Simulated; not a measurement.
Results of a calculation; reference values are marked as such.
Species: Db II. Configuration: [Hg] 5f14 6p5.5 6d2.5 7s2 (fractional occupations, a model configuration). Level of theory: Dirac Kohn-Sham, exchange-only PBE, spin-unpolarised, spherical densities, finite nucleus; open shells fill j = l - 1/2 first; Fermi nuclear charge, rms radius 5.96 fm (estimated from 0.836 A^(1/3) + 0.57 fm) (a radial shooting solver on a logarithmic mesh with Libxc functionals).

X-ray form factor f0, the Fourier transform of the density (f0(0) = 104):

sin(theta)/lambda (1/angstrom),f0 (electrons)
0.05,102.696
0.1,99.288
0.15,94.784
0.2,89.942
0.25,85.110
0.3,80.417
0.4,71.703
0.5,64.155
0.6,57.842
0.8,48.263
1,41.440
1.25,35.125
1.5,30.127
2,22.304

Time and hardware: the calculation behind this took 0.33 s (wall time) on one thread (processor not recorded).
